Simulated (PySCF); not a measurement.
## Broadened absorption spectrum of CH3F3SSi

Species: CH3F3SSi.
Structure used (PBE0-D3(BJ)/def2-SVP), in Å, numbered top down from 1:
```
atom  x, y, z in Å
F1    -1.340    0.230    1.514
C2    -1.133    0.021    0.210
F3    -2.041   -0.877   -0.203
F4    -1.395    1.174   -0.429
Si5    0.661   -0.589   -0.173
S6     2.076    0.876    0.450
H7     0.919   -1.810    0.633
H8     0.694   -0.864   -1.636
H9     1.616    1.824   -0.398
```

Method used: TDDFT CAM-B3LYP/def2-SVPD, vertical, gas phase, core orbitals frozen in the response (PySCF).

Computed states:

```csv
state,E (eV),f
S1,6.24,0.0046
S2,6.42,0.030
S3,7.30,0.013
S4,7.72,0.0089
S5,7.98,0.013
S6,8.26,0.069
S7,8.34,0.033
S8,8.50,0.018
S9,8.67,0.0095
S10,8.81,0.098
```

Broadening: Gaussians 0.25 eV wide at half height, area fixed by f = 4.319×10⁻⁹ ∫ε dν̃. The cross-section is σ = 3.8235×10⁻²¹ ε cm², given in Mb (10⁻¹⁸ cm²). The width is an assumption, not a result. The curve ends short of the highest state used, and states not computed would add to its high-energy end.

Question: What does the envelope look like, and where are its maxima?

Answer: 
λ (nm), σ (Mb) and a bar:
```
    151.1      32.10 ##############################
    153.7      10.25 ##########
    156.3       5.74 #####
    158.9       4.05 ####
    161.6       3.48 ###
    164.2       1.39 #
    166.8       2.41 ##
    169.4       5.15 #####
    172.0       3.71 ###
    174.7       0.89 #
    177.3       0.09 
    179.9       0.00 
    182.5       0.02 
    185.1       0.36 
    187.8       2.66 ##
    190.4       8.32 ########
    193.0      12.86 ############
    195.6      10.87 ##########
    198.2       5.91 ######
    200.9       2.43 ##
    203.5       0.83 #
    206.1       0.21 
    208.7       0.03 
    211.3       0.00
```

Maxima: 193 nm (6.41 eV), ε about 3400, made up of S2 (96%); 170 nm (7.30 eV), ε about 1400, made up of S3 (100%); 160 nm (7.76 eV), ε about 1100, made up of S4 (85%) and S5 (15%) (hardly more than a shoulder) (ε in L mol⁻¹ cm⁻¹; maxima over ε = 5, shares over 10%). At its high-energy end, 8.21 eV, the curve is still rising (ε about 8600, from S6 and S7).

Question: On this curve, what absorbance would a 10⁻⁵ mol/L sample give at 193 nm over a 1 cm path?

Answer: 193 nm is 6.424 eV, where ε is about 3400 L mol⁻¹ cm⁻¹, so A = ε c l ≈ 0.034 (Beer–Lambert, with the gas-phase spectrum and the assumed width).

Question: Coming from long wavelengths, where does ε first pass 100 L mol⁻¹ cm⁻¹?

Answer: At about 205 nm (6.05 eV), 0.19 eV below S1.

Question: What would ε be at 6.41 eV, the highest of these maxima, with half the width (0.125 eV)?

Answer: About 6490 L mol⁻¹ cm⁻¹ against 3400, a factor of about 1.9; a lone state at its own centre would give exactly 2.

All these states lie below the vertical ionisation energy of 10.40 eV (ΔSCF).

One conformer stands for the species.

Cost: the TDDFT CAM-B3LYP/def2-SVPD run behind this (9 atoms in its input) took 83 s (wall time) on one thread of Arm Neoverse N1, with a peak memory of 0.76 GiB. The host was shared, so the time is rough.
